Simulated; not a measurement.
A nudged elastic band was laid between two geometries of CH7GaO (10 atoms, charge 0, multiplicity 1).

These are results of RKS B3LYP-D4/def2-SVP, not measurements.

| Item | Value |
| --- | --- |
| movable images | 5 |
| climbing image | yes |
| spring | 5.0 eV/Å² |
| optimiser | quadratic models (default) |
| start path | IDPP |
| force threshold | 0.05 eV/Å |
| iteration limit | 60 |
| end points | relaxed |

First end point:

```xyz
10
Properties=species:S:1:pos:R:3
C -1.073 0.644 -0.697
O 0.316 0.311 -0.637
Ga 1.088 -0.700 1.109
H -1.275 1.290 -1.565
H -1.703 -0.260 -0.740
H -1.305 1.197 0.222
H 0.594 -0.145 -1.444
H -0.012 -1.842 1.177
H 0.969 0.506 2.121
H 2.485 -1.052 0.456
```

Last end point:

```xyz
10
Properties=species:S:1:pos:R:3
C -1.197 0.208 -0.759
O 0.214 -0.019 -0.747
Ga 1.262 -0.064 1.141
H -1.374 1.122 -0.178
H -1.552 0.363 -1.791
H -1.745 -0.626 -0.290
H 0.440 -0.795 -1.280
H 0.287 -1.074 1.882
H 1.141 1.472 1.486
H 2.607 -0.638 0.539
```

Task: Which bonds break or form, and what moves?

Result: No bond is made or broken. The dihedral H5–C1–O2–Ga3 goes from -66 to 171°. The two ends are copies of one structure, up to a mirror image or an exchange of like atoms.

Task: Give the energies along the band, and the barrier.

Result: The run converged. The highest image is number 3 of 0 to 6, 0.056 eV above the ends, which have the same energy within 2 meV. A vibrational analysis at the climbing image gives one clearly imaginary mode, 210i cm⁻¹: a first-order saddle point.

```json
{"image": "0", "path coordinate (Å)": "0.00", "energy (eV)": "0.000", "dihedral H5–C1–O2–Ga3 (°)": "-66"}
{"image": "1", "path coordinate (Å)": "0.65", "energy (eV)": "0.011", "dihedral H5–C1–O2–Ga3 (°)": "-87"}
{"image": "2", "path coordinate (Å)": "1.31", "energy (eV)": "0.034", "dihedral H5–C1–O2–Ga3 (°)": "-113"}
{"image": "3", "path coordinate (Å)": "1.96", "energy (eV)": "0.056", "dihedral H5–C1–O2–Ga3 (°)": "-135"}
{"image": "4", "path coordinate (Å)": "2.49", "energy (eV)": "0.036", "dihedral H5–C1–O2–Ga3 (°)": "-153"}
{"image": "5", "path coordinate (Å)": "3.01", "energy (eV)": "0.008", "dihedral H5–C1–O2–Ga3 (°)": "-172"}
{"image": "6", "path coordinate (Å)": "3.53", "energy (eV)": "0.000", "dihedral H5–C1–O2–Ga3 (°)": "171"}
```

Task: What is the geometry of the highest image?

Result: 
```xyz
10
Properties=species:S:1:pos:R:3
C -1.193 0.341 -0.755
O 0.204 0.032 -0.697
Ga 1.253 -0.247 1.163
H -1.322 1.406 -0.998
H -1.696 -0.271 -1.517
H -1.646 0.132 0.226
H 0.461 -0.596 -1.383
H 0.222 -1.256 1.823
H 1.246 1.252 1.657
H 2.554 -0.843 0.484
```

Task: What are the harmonic wavenumbers there?

Result: 210i, 54, 122, 211, 290, 483, 496, 744, 751, 757, 1053, 1094, 1182, 1324, 1459, 1471, 1486, 1888, 1905, 1924, 3040, 3137, 3142, 3849 cm⁻¹.

Run time: 100 s on 2 threads of Intel(R) Xeon(R) Platinum 8488C (Sapphire Rapids), on a shared host, peak memory 0.22 GiB.
